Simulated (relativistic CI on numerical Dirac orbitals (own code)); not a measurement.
Line list: Electric-dipole lines, Lr⁴⁷⁺

Computed by Dirac-Coulomb-Breit CI, orbitals from a KLI potential per configuration, a model potential for QED, unscaled Slater integrals (own radial code, finite nucleus).

Configuration list (outside the closed core [Ar] 3d10): 4s2 4p6 4d10 4f10, 4s2 4p6 4d9 4f11, 4s2 4p6 4d10 4f9 5s, 4s2 4p6 4d8 4f12, 4s2 4p5 4d10 4f11, 4s2 4p6 4d10 4f8 5s2, 4s2 4p4 4d10 4f12, 4s 4p6 4d10 4f11, 4s2 4p5 4d9 4f12, 4p6 4d10 4f12, 4s 4p6 4d9 4f12. Levels of other configurations are missing.

| λ vac (nm) | Lower | Upper | A (s⁻¹) | gf | Branching (%) |
| --- | --- | --- | --- | --- | --- |
| 2.8569 | 4s2 4p6 4d10 4f10 5I_8 [1] | 4s2 4p6 4d9 4f11 3I°_7 [176] | 1.52e+10 | 2.79e-02 | 2.4 |
| 2.8804 | 4s2 4p6 4d10 4f10 3G_5 [2] | 4s2 4p6 4d9 4f11 3G°_5 [188] | 3.16e+11 | 4.33e-01 | 27.4 |
| 2.9172 | 4s2 4p6 4d10 4f10 5I_8 [1] | 4s2 4p6 4d9 4f11 3I°_7 [146] | 2.07e+10 | 3.97e-02 | 10.6 |
| 2.9206 | 4s2 4p6 4d10 4f10 3G_5 [2] | 4s2 4p6 4d9 4f11 3H°_6 [173] | 8.30e+11 | 1.38e+00 | 90.3 |
| 2.9255 | 4s2 4p6 4d10 4f10 3F_4 [5] | 4s2 4p6 4d9 4f11 3G°_5 [188] | 1.67e+11 | 2.36e-01 | 14.5 |
| 2.9321 | 4s2 4p6 4d10 4f10 3F_4 [6] | 4s2 4p6 4d9 4f11 3G°_5 [188] | 6.35e+11 | 9.00e-01 | 55.1 |
| 2.9332 | 4s2 4p6 4d10 4f10 3H_6 [4] | 4s2 4p6 4d9 4f11 3G°_5 [178] | 1.18e+10 | 1.67e-02 | 1.9 |
| 2.9348 | 4s2 4p6 4d10 4f10 5I_8 [1] | 4s2 4p6 4d9 4f11 5K°_9 [140] | 4.39e+11 | 1.08e+00 | 91.8 |
| 2.9376 | 4s2 4p6 4d10 4f10 3H_6 [4] | 4s2 4p6 4d9 4f11 3I°_7 [176] | 5.86e+11 | 1.14e+00 | 92.6 |
| 2.9457 | 4s2 4p6 4d10 4f10 3F_4 [5] | 4s2 4p6 4d9 4f11 3G°_5 [178] | 4.66e+11 | 6.67e-01 | 76.1 |
| 2.9523 | 4s2 4p6 4d10 4f10 3F_4 [6] | 4s2 4p6 4d9 4f11 3G°_5 [178] | 1.09e+11 | 1.56e-01 | 17.7 |
| 2.9544 | 4s2 4p6 4d10 4f10 3H_6 [4] | 4s2 4p6 4d9 4f11 3H°_6 [173] | 5.65e+10 | 9.62e-02 | 6.1 |
| 2.9614 | 4s2 4p6 4d10 4f10 3G_5 [2] | 4s2 4p6 4d9 4f11 3H°_6 [152] | 2.90e+11 | 4.96e-01 | 85.1 |
| 2.9638 | 4s2 4p6 4d10 4f10 3D_2 [3] | 4s2 4p6 4d9 4f11 3P°_2 [154] | 5.19e+10 | 3.42e-02 | 56.6 |
| 2.9960 | 4s2 4p6 4d10 4f10 3H_6 [4] | 4s2 4p6 4d9 4f11 3H°_6 [152] | 1.15e+10 | 2.01e-02 | 3.4 |
| 2.9973 | 4s2 4p6 4d10 4f10 1D_2 [7] | 4s2 4p6 4d9 4f11 3D°_3 [175] | 1.10e+11 | 1.03e-01 | 74.4 |
| 3.0014 | 4s2 4p6 4d10 4f10 3H_6 [4] | 4s2 4p6 4d9 4f11 3I°_7 [146] | 1.34e+11 | 2.72e-01 | 68.8 |
| 3.0065 | 4s2 4p6 4d10 4f10 3F_4 [6] | 4s2 4p6 4d9 4f11 3F°_4 [158] | 5.40e+10 | 6.59e-02 | 55.8 |
| 3.1321 | 4s2 4p6 4d10 4f10 5I_8 [9] | 4s2 4p6 4d9 4f11 5K°_9 [140] | 2.81e+10 | 7.86e-02 | 5.9 |
| 3.1405 | 4s2 4p6 4d10 4f10 5G_6 [12] | 4s2 4p6 4d9 4f11 3I°_7 [146] | 1.83e+10 | 4.06e-02 | 9.4 |

Terms are leading LS components. Brackets give the number of a level in order of energy, since labels repeat. The list gives strong lines, with weight on those to low levels, without lines whose two gauges differ by over a factor of 2.5, among the lowest 200 of 2989 levels, so that lines to higher ones, which can be the strongest, are missing. Levels whose partners in the same complex of configurations lie outside the list can be far off, and so can their lines. Rates are taken at the computed energies, electric ones in the length gauge.

At this charge energies of transitions that change n are usually good to better than 1 %, and those within a shell (Δn = 0) to a few per cent.

LS names give the leading component of a level, which can be under half, so a name can repeat, a term be missing and a line seem to break the LS rules.

Timing: the run behind this took 3 s of wall time on one thread (processor not recorded).
